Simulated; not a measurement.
A set of 12 reactions (substitution), with CCSD(T)/CBS values in kJ/mol:

| reaction | ΔE |
| --- | --- |
| `C=C(F)S` + HBr → `C=C(F)Br` + H₂S | 12.6 |
| `C[CH2][SnH]([F])[F]` + `OB(F)F` → `CCOB(F)F` + `[F][SnH2][F]` | 79.6 |
| `C[Si](C)(S)S` + `[SH][Zn][SH]` → `C[S][Zn][SH]` + `C[SiH](S)S` | 73.9 |
| `C#CSC=O` + `[SiH3]S` → `O=CS[SiH3]` + `C#CS` | -3.3 |
| `C[C](=O)[GeH2][F]` + `BN` → `BNC(C)=O` + `[F][GeH3]` | -17.9 |
| `CNBN` + `CC(C)(C)O` → `COC(C)(C)C` + `NBN` | 13.8 |
| `C[SiH](F)CF` + HCl → `C[SiH](F)CCl` + H–F | -48.8 |
| `C[CH2][SnH2][SiH3]` + `[OH][GeH]([F])[F]` → `CC[O][GeH]([F])[F]` + `[SiH3][SnH3]` | 68.5 |
| `C=C[Si](F)(F)[SiH3]` + `N=C[SeH]` → `C=C[Se]C=N` + `F[SiH](F)[SiH3]` | 44.7 |
| `CC(F)F` + `CN[Si](O)(F)Cl` → `CN[Si](F)(Cl)OC` + `FCF` | 84.7 |
| `CBS[SiH2]C` + `CCCCS` → `CCCCSC` + `CBS[SiH3]` | 52.9 |
| `CC(C)CCO` + NH₃ → `NCCO` + `CCC` | 38.2 |

Computed with an electronic-structure code on PBE0-D4/def2-TZVP structures; ΔE is electronic, products minus reactants. CCSD(T)/CBS is the MP2 limit (def2-TZVPP, def2-QZVPP) plus CCSD(T) − MP2 in def2-TZVPP, frozen cores. This one scheme is used for every species. Functionals use def2-TZVPP. B3LYP here is the variant with VWN-RPA as its local correlation; programs differ in this. Elements past krypton have def2 core potentials. For Br, Ge, Se, Sn outer-core shells are correlated without core-valence functions, which leaves a few kJ/mol of doubt a bond. Scalar relativity is left out up to krypton. One conformer a species, not always the lowest.

Q: Give the mean, mean absolute and largest difference (level minus CCSD(T)/CBS, kJ/mol) for: PBE-D4, B3LYP-D4, ωB97X-V, PBE, PBE0, B3LYP, HF/def2-TZVPP, MP2/def2-TZVPP, SCS-MP2/def2-TZVPP, CCSD(T)/def2-TZVPP, HF/def2-QZVPP, MP2/def2-QZVPP, SCS-MP2/def2-QZVPP, CCSD/CBS(def2). (Best estimate.)

A: the program gave:
| level | mean | mean absolute | largest |
| --- | --- | --- | --- |
| PBE-D4 | -1.9 | 4.5 | 8.8 |
| B3LYP-D4 | -2.9 | 5.5 | 13.1 |
| ωB97X-V | -3.3 | 5.8 | -15.1 |
| PBE | -2.2 | 6.1 | 13.0 |
| PBE0 | -2.2 | 5.1 | -11.5 |
| B3LYP | -3.3 | 7.7 | 20.1 |
| HF/def2-TZVPP | -6.4 | 12.6 | -27.7 |
| MP2/def2-TZVPP | 0.0 | 3.0 | -6.3 |
| SCS-MP2/def2-TZVPP | -2.1 | 3.0 | -5.3 |
| CCSD(T)/def2-TZVPP | -1.3 | 2.5 | -6.1 |
| HF/def2-QZVPP | -6.6 | 12.8 | -27.9 |
| MP2/def2-QZVPP | 0.7 | 3.7 | -8.5 |
| SCS-MP2/def2-QZVPP | -1.5 | 1.8 | -4.8 |
| CCSD/CBS(def2) | -0.2 | 1.5 | 3.0 |

The largest T1 diagnostic in the set is 0.017, for `C#CSC=O` (customary mark 0.02).

CCSD(T)/CBS is a level of theory with its own doubt, and the functionals carry their triple-zeta basis error, so these figures describe this set and don't rank the functionals.

Wall-clock times of runs on species here (2 to 18 atoms): PBE-D4/def2-TZVPP single point (48 runs), 0.2 to 17 s each on 2 to 4 threads, plus one NVIDIA H100 GPU for 7 of the runs; wB97X-V/def2-TZVPP single point (48 runs), 0.4 to 19 s each on 2 to 4 threads, plus one NVIDIA H100 GPU for 7 of the runs; MP2/def2-QZVPP single point (35 runs), 3.8 to 50 s each on 2 to 4 threads, plus one NVIDIA H100 GPU for 7 of the runs; PBE0-D4/def2-TZVP vibrational analysis (35 runs), 1.2 s to 5.1 min each on 2 to 4 threads, plus one NVIDIA H100 GPU for one of the runs. They ran on various AMD EPYC, Arm Neoverse and Intel Xeon processors (where recorded). Some hosts and some GPUs were shared, and the program was a development build.
